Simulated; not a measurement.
La3+, configuration [Kr] 4d10 5s2 5p5 4f1 (not the ground configuration). Calculated with a radial shooting solver on a logarithmic mesh with Libxc functionals: scalar-relativistic Kohn-Sham, XLYP, spin-polarised, spherical densities, finite nucleus; open shells are filled with parallel spins first (spin-orbit coupling, left out, can overturn this in heavy ions); Fermi nuclear charge, rms radius 4.855 fm.

X-ray form factor f0, the Fourier transform of the density (f0(0) = 54):

sin(theta)/lambda (1/angstrom),f0 (electrons)
0.05,53.311
0.1,51.398
0.15,48.653
0.2,45.534
0.25,42.414
0.3,39.509
0.4,34.568
0.5,30.568
0.6,27.197
0.8,21.970
1,18.525
1.25,15.703
1.5,13.444
2,9.506

Cost: the run behind this took 0.35 s (wall time) on one thread (processor not recorded).
